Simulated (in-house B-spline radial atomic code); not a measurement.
Whole-atom quantities along the 26-electron series, configuration [Ar] 3d8. Computed with a B-spline radial code for spherical atoms: non-relativistic Hartree-Fock, average of the configuration, point nuclei.

This level leaves out relativity, spin-orbit splitting included, which matters for heavy ions.

```csv
ion,Z,E/Z² (Eh),Σ<r²> (bohr²),n(0)/Z³ (bohr⁻³),Lamb diamagnetic shielding (ppm),repulsion over attraction
Fm74+,100,-2.5725,0.35842,0.71973,9664.32,0.055034
Md75+,101,-2.5754,0.35038,0.71992,9766.89,0.054518
No76+,102,-2.5783,0.3426,0.7201,9869.45,0.054011
Lr77+,103,-2.5812,0.33508,0.72028,9972.02,0.053513
Rf78+,104,-2.584,0.32781,0.72046,10074.6,0.053024
Db79+,105,-2.5868,0.32077,0.72063,10177.1,0.052544
Sg80+,106,-2.5895,0.31395,0.7208,10279.7,0.052072
Bh81+,107,-2.5921,0.30736,0.72096,10382.3,0.051609
```

Problem. With what power of Z does the column «Σ<r²> (bohr²)» change over this range?

Solution. A fit of the logarithm of its size against log Z from Z = 100 to 107 has slope -2.27. Unscreened non-relativistic hydrogenic orbitals would give -2.

Cost: 8 timed runs behind this took 0.03 to 0.06 s of wall time each (median 0.04 s), on one thread (processor not recorded).
